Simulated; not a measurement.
Two members of one family (AlH3 adduct), computed with an electronic-structure code in the gas phase. The two geometries come from different levels. Binding counts from free atoms in the multiplicity of their measured ground term, without zero-point energy. The structures are stationary points that may keep the symmetry of their start.

First: Al(CNMe)H3 (singlet, charge 0, r2SCAN-D4/def2-SVP geometry).

Cartesian coordinates in Å:
```
Al 1.502 1.895 0.247
C 0.215 0.270 0.035
N -0.505 -0.641 -0.084
C -1.378 -1.738 -0.227
H -0.845 -2.669 0.016
H -1.743 -1.787 -1.263
H -2.233 -1.621 0.454
H 0.490 3.079 -0.142
H 2.616 1.488 -0.835
H 1.881 1.725 1.798
```

| level | HOMO (eV) | LUMO (eV) | gap (eV) | binding per atom (eV) |
| --- | --- | --- | --- | --- |
| PBE-D4/def2-SVP | -6.05 | -1.97 | 4.09 | 3.69 |
| PBE-D4/def2-TZVP | -6.13 | -2.05 | 4.07 | 3.66 |
| r2SCAN-D4/def2-TZVP | -6.42 | -1.87 | 4.54 | 3.59 |
| B3LYP-D4/def2-TZVP | -7.15 | -1.30 | 5.85 | 3.61 |
| PBE0-D4/def2-SVP | -7.28 | -0.99 | 6.29 | 3.62 |

Second: Al(NH2Me)H3 (singlet, charge 0, r2SCAN-D4/def2-TZVP geometry).

```xyz
11

Al   -1.0016    0.4116   -1.1985
N     0.6876    0.1405   -0.0795
C     0.4378   -0.5095    1.2275
H     1.1281    1.0473    0.0600
H     1.3465   -0.4120   -0.6238
H     1.3564   -0.6424    1.8028
H    -0.2628    0.1065    1.7883
H    -0.0260   -1.4778    1.0454
H    -1.8371    1.3393   -0.1907
H    -1.4682   -1.1166   -1.3412
H    -0.3609    1.1130   -2.4901
```

Question: Estimate the same table for the second.

Answer: 
| level | HOMO (eV) | LUMO (eV) | gap (eV) | binding per atom (eV) |
| --- | --- | --- | --- | --- |
| PBE-D4/def2-SVP | -6.03 | -0.52 | 5.52 | 3.28 |
| PBE-D4/def2-TZVP | -6.12 | -0.91 | 5.20 | 3.26 |
| r2SCAN-D4/def2-TZVP | -6.42 | -0.31 | 6.11 | 3.25 |
| B3LYP-D4/def2-TZVP | -7.19 | -0.41 | 6.78 | 3.27 |
| PBE0-D4/def2-SVP | -7.31 | 0.35 | 7.66 | 3.25 |

Cost: 17 timed runs behind this (inputs of 10 to 11 atoms) took 0.55 to 13 s of wall time each (median 1.6 s), on 4 threads of Arm Neoverse V1 or Arm Neoverse V2. For example: PBE-D4/def2-SVP single point (2 runs, 10 to 11 atoms), 0.55 to 0.65 s each; PBE-D4/def2-TZVP single point (2 runs, 10 to 11 atoms), 0.8 to 1.2 s each; r2SCAN-D4/def2-TZVP single point (5 runs, 10 to 11 atoms), 1.6 to 13 s each; r2SCAN-D4/def2-SVP relaxation (10 atoms), 12 s. Each time covers all that its run computed. The hosts were shared, and the program was a development build.
